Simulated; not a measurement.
The gradient vanishes at this geometry of H2Li2.

```xyz
4

Li    -0.2710     0.0000    -2.5363
H     -0.0950     0.0000    -0.9160
Li     0.0951     0.0000     0.8872
H      0.2709     0.0000     2.5652
```
Charge 0, spin multiplicity 1.

Question: A frequency calculation with Hartree-Fock/6-31G, restricted follows. What does it show?

Answer: Minimum. Vibrational wavenumbers (cm⁻¹): 100, 100, 370, 430, 430, 1272 (the lowest ones). Another start of this set ends 18.0 kcal/mol lower at this level (planar, 4 bonds (2 H with 2 neighbours, 2 Li with 2 neighbours); D2h).
